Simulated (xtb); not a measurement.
xtb input (GFN1-xTB):

```bash
xtb mol.xyz --gfn 1 --sp --chrg 0 --uhf 0
```
mol.xyz:
```
2

Y     -0.00000000    -0.00000000    -1.21210621
Br     0.00000000     0.00000000     1.35063264
```

Output:

```
           -------------------------------------------------
          |                Calculation Setup                |
           -------------------------------------------------

           -------------------------------------------------
          |                 G F N 1 - x T B                 |
           -------------------------------------------------

        Reference                      10.1021/acs.jctc.7b00118
      * Hamiltonian:
        H0-scaling (s, p, d)           1.850000    2.250000    2.000000
        zeta-weighting                 0.000000
      * Dispersion:
        s8                             2.400000
        a1                             0.630000
        a2                             5.000000
        s9                             0.000000
      * Repulsion:
        kExp                           1.500000
        rExp                           1.000000
      * Coulomb:
        alpha                          2.000000
        third order                    atomic
        anisotropic                    false
      * Halogen bond correction:
        rad-scale                      1.300000
        damping                        0.440000

          ...................................................
          :                      SETUP                      :
          :.................................................:
          :  # basis functions                  20          :
          :  # atomic orbitals                  18          :
          :  # shells                            6          :
          :  # electrons                        10          :
          :  # halogen bonds                     0          :
          :  max. iterations                   250          :
          :  Hamiltonian                  GFN1-xTB          :
          :  restarted?                      false          :
          :  GBSA solvation                  false          :
          :  PC potential                    false          :
          :  electronic temp.          300.0000000     K    :
          :  accuracy                    1.0000000          :
          :  -> integral cutoff          0.2500000E+02      :
          :  -> integral neglect         0.1000000E-07      :
          :  -> SCF convergence          0.1000000E-05 Eh   :
          :  -> wf. convergence          0.2000000E-04 e    :
          :  Broyden damping             0.4000000          :
          :  net charge                          0          :
          :  unpaired electrons                  0          :
          ...................................................

 iter      E             dE          RMSdq      gap      omega  full diag
   1    -11.5222217 -0.115222E+02  0.679E+01    0.00       0.0  T
   2     -1.0720306  0.104502E+02  0.356E+01    0.18       1.0  T
   3     -0.8381871  0.233843E+00  0.265E+01    0.15       1.0  T
   4    -10.8626202 -0.100244E+02  0.678E+01    0.79       1.0  T
   5    -10.9335434 -0.709232E-01  0.672E+01    0.68       1.0  T
   6     -4.4543799  0.647916E+01  0.132E+01    0.36       1.0  T
   7     -4.4680755 -0.136956E-01  0.111E+01    0.37       1.0  T
   8    -12.0885708 -0.762050E+01  0.688E+01    0.00       1.0  T
   9    -11.9476062  0.140965E+00  0.635E+01    0.00       1.0  T
  10     -4.7069118  0.724069E+01  0.356E+01    0.33       1.0  T
  11     -6.0757910 -0.136888E+01  0.329E+01    0.00       1.0  T
  12     -0.4769084  0.559888E+01  0.318E+01    0.07       1.0  T
  13     -4.5614856 -0.408458E+01  0.143E+01    0.38       1.0  T
  14     -3.5564370  0.100505E+01  0.151E+01    0.90       1.0  T
  15     -4.8012161 -0.124478E+01  0.133E+01    1.65       1.0  T
  16     -2.6829743  0.211824E+01  0.199E+01    0.59       1.0  T
  17     -4.8092685 -0.212629E+01  0.149E+01    1.68       1.0  T
  18     -4.4369303  0.372338E+00  0.163E+01    1.80       1.0  T
  19     -4.3067147  0.130216E+00  0.170E+01    1.58       1.0  T
  20     -4.4906303 -0.183916E+00  0.171E+01    1.93       1.0  T
  21     -4.3974199  0.932104E-01  0.172E+01    1.75       1.0  T
  22     -4.6891828 -0.291763E+00  0.148E+01    1.98       1.0  T
  23     -4.7279199 -0.387371E-01  0.124E+01    1.76       1.0  T
  24     -4.7516565 -0.237366E-01  0.107E+01    1.60       1.0  T
  25     -4.7598330 -0.817648E-02  0.998E+00    1.53       1.0  T
  26     -4.7616422 -0.180921E-02  0.958E+00    1.50       1.0  T
  27     -4.7619033 -0.261127E-03  0.915E+00    1.48       1.0  T
  28     -4.7686854 -0.678206E-02  0.796E+00    1.41       1.0  T
  29     -4.7964326 -0.277473E-01  0.530E+00    1.23       1.0  T
  30     -4.8255165 -0.290838E-01  0.213E+00    0.99       1.0  T
  31     -4.8337713 -0.825481E-02  0.175E-01    0.83       1.0  T
  32     -4.8338530 -0.817151E-04  0.224E-01    0.81       1.0  T
  33     -4.8338880 -0.349768E-04  0.285E-02    0.82       2.5  T
  34     -4.8338873  0.683726E-06  0.265E-02    0.83       2.7  T
  35     -4.8338889 -0.156424E-05  0.133E-02    0.82       5.3  T
  36     -4.8338890 -0.182584E-06  0.174E-03    0.82      40.6  T
  37     -4.8338890 -0.348263E-09  0.810E-04    0.82      87.3  T
  38     -4.8338890 -0.329152E-09  0.118E-05    0.82    5967.5  T
  39     -4.8338890 -0.191847E-12  0.419E-06    0.82   16860.4  T

   *** convergence criteria satisfied after 39 iterations ***

         #    Occupation            Energy/Eh            Energy/eV
      -------------------------------------------------------------
         1        2.0000           -0.6255768             -17.0228
         2        2.0000           -0.4070686             -11.0769
         3        2.0000           -0.3568147              -9.7094
         4        2.0000           -0.3568147              -9.7094
         5        2.0000           -0.2571836              -6.9983 (HOMO)
         6        0.0000           -0.2269422              -6.1754 (LUMO)
         7        0.0000           -0.2269422              -6.1754
         8                         -0.2259222              -6.1477
         9                         -0.2259222              -6.1477
        10                         -0.2099946              -5.7142
       ...                                ...                  ...
        18                          0.3434526               9.3458
      -------------------------------------------------------------
                  HL-Gap            0.0302415 Eh            0.8229 eV
             Fermi-level           -0.2425318 Eh           -6.5996 eV

 SCC (total)                   0 d,  0 h,  0 min,  0.002 sec
 SCC setup                      ...        0 min,  0.000 sec (  1.939%)
 Dispersion                     ...        0 min,  0.000 sec (  0.957%)
 classical contributions        ...        0 min,  0.000 sec (  0.376%)
 integral evaluation            ...        0 min,  0.000 sec ( 13.921%)
 iterations                     ...        0 min,  0.002 sec ( 69.010%)
 molecular gradient             ...        0 min,  0.000 sec ( 11.762%)
 printout                       ...        0 min,  0.000 sec (  1.693%)

         :::::::::::::::::::::::::::::::::::::::::::::::::::::
         ::                     SUMMARY                     ::
         :::::::::::::::::::::::::::::::::::::::::::::::::::::
         :: total energy              -4.821363573869 Eh    ::
         :: gradient norm              0.033908671729 Eh/a0 ::
         :: HOMO-LUMO gap              0.822912734088 eV    ::
         ::.................................................::
         :: SCC energy                -4.833889035629 Eh    ::
         :: -> electrostatic           0.017015148295 Eh    ::
         :: repulsion energy           0.013055983489 Eh    ::
         :: dispersion energy         -0.000530521729 Eh    ::
         :: halogen bond corr.         0.000000000000 Eh    ::
Note: The following floating-point exceptions are signalling: IEEE_UNDERFLOW_FLAG IEEE_DENORMAL
normal termination of xtb
         :: add. restraining           0.000000000000 Eh    ::
         :: total charge              -0.000000000016 e     ::
         :::::::::::::::::::::::::::::::::::::::::::::::::::::

           -------------------------------------------------
          |                Property Printout                |
           -------------------------------------------------

    * Orbital Energies and Occupations

         #    Occupation            Energy/Eh            Energy/eV
      -------------------------------------------------------------
         1        2.0000           -0.6255768             -17.0228
         2        2.0000           -0.4070686             -11.0769
         3        2.0000           -0.3568147              -9.7094
         4        2.0000           -0.3568147              -9.7094
         5        2.0000           -0.2571836              -6.9983 (HOMO)
         6        0.0000           -0.2269422              -6.1754 (LUMO)
         7        0.0000           -0.2269422              -6.1754
         8                         -0.2259222              -6.1477
         9                         -0.2259222              -6.1477
        10                         -0.2099946              -5.7142
        11                         -0.0358146              -0.9746
        12                         -0.0358146              -0.9746
        13                          0.0031000               0.0844
        14                          0.0031000               0.0844
        15                          0.0209105               0.5690
        16                          0.0444591               1.2098
       ...                                ...                  ...
        18                          0.3434526               9.3458
      -------------------------------------------------------------
                  HL-Gap            0.0302415 Eh            0.8229 eV
             Fermi-level           -0.2425318 Eh           -6.5996 eV

  Mulliken/CM5 charges         n(s)   n(p)   n(d)
     1Y     0.27546  0.35311   1.622  0.529  0.574
     2Br   -0.27546 -0.35311   1.809  5.452  0.015

Wiberg/Mayer (AO) data.
largest (>0.10) Wiberg bond orders for each atom

 ---------------------------------------------------------------------------
     #   Z sym  total        # sym  WBO       # sym  WBO       # sym  WBO
 ---------------------------------------------------------------------------
     1  39 Y    1.313 --     2 Br   1.313
     2  35 Br   1.313 --     1 Y    1.313
 ---------------------------------------------------------------------------

Topologies differ in total number of bonds
Writing topology from bond orders to xtbtopo.mol

 dipole moment from electron density (au)
     X       Y       Z
  -0.0000  -0.0000  -1.8716  total (Debye):    4.757

           -------------------------------------------------
          | TOTAL ENERGY               -4.821363573869 Eh   |
          | GRADIENT NORM               0.033908671729 Eh/α |
          | HOMO-LUMO GAP               0.822912734088 eV   |
           -------------------------------------------------

------------------------------------------------------------------------
------------------------------------------------------------------------
 total:
 SCF:
```
